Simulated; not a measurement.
`[SiH3][SiH]1CO[SiH2]1` + `NC(N)N` → `NC(N)(N)[SiH3]` + `C1O[SiH2][SiH2]1`  (formal exchange of groups at the Si–Si bond)

Isolated molecules relaxed with PBE0-D4/def2-TZVP; ΔE leaves out vibrations. CCSD(T)/CBS adds triple-zeta CCSD(T) − MP2 to the extrapolated MP2 energy (def2 sets, frozen cores). DFT in def2-TZVPP. One conformer a species, not always the lowest.

```csv
level,ΔE (kcal/mol)
r2SCAN-D4,10.9
PBE0,12.6
CCSD(T)/def2-TZVPP,10.5
SCS-MP2/def2-QZVPP,9.1
```

(1) What does CCSD(T)/CBS give? (An estimate is asked.)

Largest T1 diagnostic among the species: 0.014.

Answers

(1) The program gave: +10.1 kcal/mol. The listed levels differ from it by 0.8, 2.5, 0.4, -1.0 kcal/mol.

The D4 term adds −1.0 kcal/mol with B3LYP and −0.4 kcal/mol with PBE0; it sums over pairs of atoms, weighted by their polarisabilities, and B3LYP, whose exchange is more repulsive, gets the larger term. In def2-TZVPP, CCSD(T) changes the Hartree–Fock value by −1.4 kcal/mol (the triples alone add −0.3 kcal/mol) and MP2 changes it by −2.7 kcal/mol.

B3LYP here is the variant with VWN-RPA as its local correlation; programs differ in this.

CCSD(T)/CBS has its own doubt, a few kJ/mol and more with outer-core shells, so smaller differences from it don't rank the levels.

Wall times of runs on species here (10 to 14 atoms): PBE0-D4/def2-TZVPP single point (4 runs), 2.6 to 7 s each; CCSD(T)/def2-TZVPP single point (4 runs), 94 s to 4.2 min each. They ran on 2 to 4 threads of various AMD EPYC, Arm Neoverse and Intel Xeon processors. The hosts were shared, so the times are rough. The program was a development build.
